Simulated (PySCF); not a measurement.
Screening by computed properties: pick the candidate that meets the target.

All species are isolated and taken at one optimised geometry, non-relativistic unless stated; the electronic structure was computed with PySCF and density fitting.

Dipoles, sizes and rotational constants follow the conformer. The torsions of the flexible species, by atom-mapped SMILES:
- `[CH3:1][C@@H:2]([CH2:3][CH:4]=[O:5])[C:6]([NH2:7])=[O:8]`: C1–C2–C3–C4 -164°, C2–C3–C4–O5 2°, C1–C2–C6–N7 144°, H–N7–C6–C2 16°, H–N7–C6–C2 174°
- `[CH2:1]=[C:2]=[CH:3][CH2:4][CH3:5]`: C2–C3–C4–C5 -120°
- `[CH3:1][C:2](=[O:3])[N:4]([CH3:5])[C:6]([CH3:7])=[O:8]`: C1–C2–N4–C5 -1°, C2–N4–C6–C7 -1°
- `[CH3:1][C:2](=[O:3])[C@H:4]([CH3:5])[C:6]([NH2:7])=[O:8]`: C1–C2–C4–C5 22°, C2–C4–C6–N7 -68°, H–N7–C6–C4 173°, H–N7–C6–C4 16°
- `[CH3:1][CH:2]([CH3:3])[C:4]1=[CH:5][C:6]([F:7])=[CH:8][CH2:9][CH+:10]1`: C1–C2–C4–C5 38°
- `[CH3:1][NH2+:2][C@@H:3]([CH2:4][CH2:5][F:6])[C:7]([F:8])([F:9])[F:10]`: C1–N2–C3–C4 158°, N2–C3–C4–C5 -69°, C3–C4–C5–F6 60°, N2–C3–C7–F8 -172°

The conformers of `O=CN1CCOCC1` aren't listed.

Question: Wanted: dipole moment below 1 D (PBE0/pcSseg-1) and smallest rotational constant above 1.24 GHz (GFN2-xTB), at GFN2-xTB geometries. Which candidate meets both?
A. `C=C=CCC`
B. `C[C@@H](CC=O)C(N)=O`
C. `CC(=O)N(C)C(C)=O`
D. `O=C(N)[C@H](C(=O)C)C`
E. `[H]/N=C/C#N`

Answer: A. Computed values:
| species | dipole moment | smallest rotational constant |
| --- | --- | --- |
| C=C=CCC | 0.45 D | 2.282 GHz |
| O=C(N)[C@H](C(=O)C)C | 1.43 D | 1.370 GHz |
| C[C@@H](CC=O)C(N)=O | 2.69 D | 1.281 GHz |
| CC(=O)N(C)C(C)=O | 3.01 D | 1.193 GHz |
| [H]/N=C/C#N | 4.23 D | 4.710 GHz |

Question: Wanted: HOMO energy above -7.3 eV (PBE0/pcSseg-1) and HOMO–LUMO gap below 6.5 eV (PBE0/pcSseg-1), at GFN2-xTB geometries. Which candidate meets both?
A. `C[NH2+][C@@H](CCF)C(F)(F)F`
B. `C[C@@H](CC=O)C(N)=O`
C. `CC(=O)N(C)C(C)=O`
D. `O=CN1CCOCC1`
E. `CC(C)C1[CH+]CC=C(F)C=1`
F. `[H]/N=C/C#N`
G. `CC(=O)[C@H](C)C(N)=O`

Answer: B. Computed values:
| species | HOMO energy | HOMO–LUMO gap |
| --- | --- | --- |
| C[NH2+][C@@H](CCF)C(F)(F)F | -14.28 eV | 10.37 eV |
| CC(C)C1[CH+]CC=C(F)C=1 | -12.55 eV | 4.01 eV |
| [H]/N=C/C#N | -8.80 eV | 6.58 eV |
| CC(=O)N(C)C(C)=O | -7.72 eV | 7.12 eV |
| CC(=O)[C@H](C)C(N)=O | -7.42 eV | 6.45 eV |
| C[C@@H](CC=O)C(N)=O | -7.26 eV | 6.24 eV |
| O=CN1CCOCC1 | -6.93 eV | 7.60 eV |

Timing: 8 timed runs behind this (PBE0/pcSseg-1 NMR shielding; inputs of 6 to 22 atoms) took 3.6 to 74 s of wall time each (median 33 s), on one thread (processor not recorded).
